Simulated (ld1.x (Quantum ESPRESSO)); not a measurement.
**An all-electron radial function and its pseudo partner (nobelium (No))**

Columns: radius, all-electron u(r) and pseudo u(r) of the 6d shell (level -14.55 eV) of nobelium in the configuration [Xe] 4f14 5d10 5f13 6s2 6p6 6d1 7s0 7p0; PBE, scalar-relativistic, TM scheme, ld1.x (Quantum ESPRESSO) 7.5.

| r (bohr) | all-electron | pseudo |
| --- | --- | --- |
| 0.145 | -0.0351 | -0.0015 |
| 0.290 | -0.1316 | -0.0116 |
| 0.435 | 0.1787 | -0.0373 |
| 0.580 | 0.2928 | -0.0827 |
| 0.725 | 0.1910 | -0.1480 |
| 0.870 | 0.0009 | -0.2298 |
| 1.015 | -0.1937 | -0.3214 |
| 1.160 | -0.3583 | -0.4145 |
| 1.305 | -0.4847 | -0.5008 |
| 1.450 | -0.5749 | -0.5736 |
| 1.595 | -0.6348 | -0.6288 |
| 1.740 | -0.6702 | -0.6652 |
| 1.885 | -0.6865 | -0.6839 |
| 2.030 | -0.6883 | -0.6874 |
| 2.175 | -0.6792 | -0.6792 |
| 2.320 | -0.6620 | -0.6622 |
| 2.465 | -0.6391 | -0.6392 |
| 2.610 | -0.6122 | -0.6122 |
| 2.755 | -0.5826 | -0.5826 |
| 2.900 | -0.5514 | -0.5514 |
| 3.045 | -0.5193 | -0.5193 |
| 3.190 | -0.4870 | -0.4870 |
| 3.335 | -0.4550 | -0.4550 |
| 3.480 | -0.4236 | -0.4236 |
| 3.625 | -0.3931 | -0.3931 |
| 3.770 | -0.3637 | -0.3637 |

(1) How many radial nodes do the two functions have?

(2) Where does each function peak?

(3) Is the pseudo-wave norm-conserving?

Answers

(1) The all-electron 6d function has n − l − 1 = 3 (the table is too coarse to show those close to the nucleus); the pseudo-wave has 0, since the states of the same l below it are removed with the core.

(2) Outermost all-electron maximum near 2.03 bohr, pseudo maximum near 2.03 bohr (to the table’s step).

(3) Yes: the TM scheme keeps the norm inside the radius equal to the all-electron one, which fixes the energy derivative of the logarithmic derivative at the level.

Timing: the run behind this took 1.8 s of wall time on one thread (processor not recorded).
